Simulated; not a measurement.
```xyz
16

C    -0.260   -2.159    0.621
O     0.381   -0.946    0.903
Mo   -0.227    0.793    0.659
O     0.942    1.730    1.386
O    -1.634    0.437    1.879
O    -1.625    1.919   -0.043
O     0.248    0.761   -1.182
C     1.573    0.495   -1.580
H     0.392   -2.983    0.917
H    -0.483   -2.241   -0.449
H    -1.199   -2.213    1.185
H    -2.471    0.877    1.698
H    -1.410    2.259   -0.917
H     1.618    0.529   -2.671
H     1.890   -0.497   -1.238
H     2.267    1.236   -1.168
```

The species carries charge 0 and has multiplicity 1. Mo takes the def2 core potential.

(1) List the PBE0/def2-TZVPP orbital energies in eV. (An estimate is asked.)

Results:

(1) The program gave: Occupied: -523.80, -523.49, -523.19, -522.79, -522.47, -279.95, -279.63, -74.27, -47.13, -46.78, -46.73, -28.82, -28.29, -27.43, -27.06, -25.88, -19.54, -19.17, -14.83, -14.25, -13.90, -13.73, -13.45, -13.07, -12.95, -12.71, -11.81, -11.32, -11.16, -10.76, -9.58, -9.36, -9.32, -9.00, -8.91, -8.74, -8.37. Lowest empty: -3.11, -1.30, -1.25, 0.20, 0.42, 0.89, 1.09, 1.33.
